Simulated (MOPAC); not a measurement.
MOPAC input (AM1):

```
AM1 FORCE THERMO(298,298) PRECISE LET CHARGE=-1 GEO-OK AUX(PRECISION=9) THREADS=1
HTe

Te    0.00000000 1    0.00000000 1   -0.02390359 1
H     0.00000000 1    0.00000000 1    1.63451649 1
```

From the last part of the output:

```
     H    2   3.001977   3.001975

          HEAT OF FORMATION =     -11.429837 KCALS/MOLE

          ZERO POINT ENERGY       3.227 KCAL/MOL

           NORMAL COORDINATE ANALYSIS (Total motion = 1 Angstrom)

   Root No.       1

                 1 Sig

                2257.2

           1   -0.0078
           2    0.0000
           3    0.0000
           4    0.9922
           5   -0.0000
           6   -0.0000

           MASS-WEIGHTED COORDINATE ANALYSIS (NORMAL COORDINATES)

   Root No.       1

                 1 Sig

                2257.2

           1   -0.0885
           2    0.0000
           3    0.0000
           4    0.9961
           5   -0.0000
           6   -0.0000

          DESCRIPTION OF VIBRATIONS

 VIBRATION          1    1Sig        ATOM PAIR     ENERGY CONTRIBUTION    RADIAL
 FREQUENCY          2257.24         Te1 -- H 2        +100.0% (100.0%)    100.0%
 TRANSITION DIPOLE   0.1251
 TRAVEL (Ang.)       0.1728
 REDUCED MASS        1.0000
 EFFECTIVE MASS      1.1764
 FORCE CONSTANT      3.0020

      SYMMETRY NUMBER FOR POINT-GROUP C*v =  1

          SYSTEM IS A GROUND STATE

 HTe

          MOLECULE IS LINEAR

          THERE ARE  1 GENUINE VIBRATIONS IN THIS SYSTEM
          THIS THERMODYNAMICS CALCULATION IS LIMITED TO
          MOLECULES WHICH HAVE NO INTERNAL ROTATIONS

                    CALCULATED THERMODYNAMIC PROPERTIES
                                          *
   TEMP. (K)   PARTITION FUNCTION   H.O.F.    ENTHALPY  HEAT CAPACITY ENTROPY
                                   KCAL/MOL   CAL/MOLE    CAL/K/MOL  CAL/K/MOL

 298.00  VIB.     0.1000D+01                     0.1193     0.0044     0.0004
         ROT.     0.3379D+02                   592.1869     1.9872     8.9826
         INT.     0.3379D+02                   592.3062     1.9916     8.9831
         TRA.     0.1410D+28                  1480.4672     4.9680    40.4657
         TOT.                      -11.430    2072.7734     6.9596    49.4488

   *: NOTE: HEATS OF FORMATION ARE RELATIVE TO THE
            ELEMENTS IN THEIR STANDARD STATE AT 298K
              (=  Standard Enthalpy of Formation).

            Hvib:  Zero-point energy is not included.
                   frequencies of less than zero cm-1 are not included.
            Hrot = (3/2)RT
            Htra = (3/2)RT + pV = (5/2)RT

            Heat capacity is Cp, not Cv

          For more information, see: HTTP://OpenMOPAC.net/Manual/thermochemistry.html

           FORCE CONSTANT IN CARTESIAN COORDINATES (Millidynes/A)

    ATOM   CHEMICAL       X               Y               Z
   NUMBER   SYMBOL  FORCE CONSTANT  FORCE CONSTANT  FORCE CONSTANT

      1      Te        3.001977       -0.000395       -0.000395
      2       H        3.001977       -0.000395       -0.000395

 **********************
 *                    *
 * JOB ENDED NORMALLY *
 *                    *
 **********************

 == MOPAC DONE ==
```

The dipole moment of an ion depends on the origin.
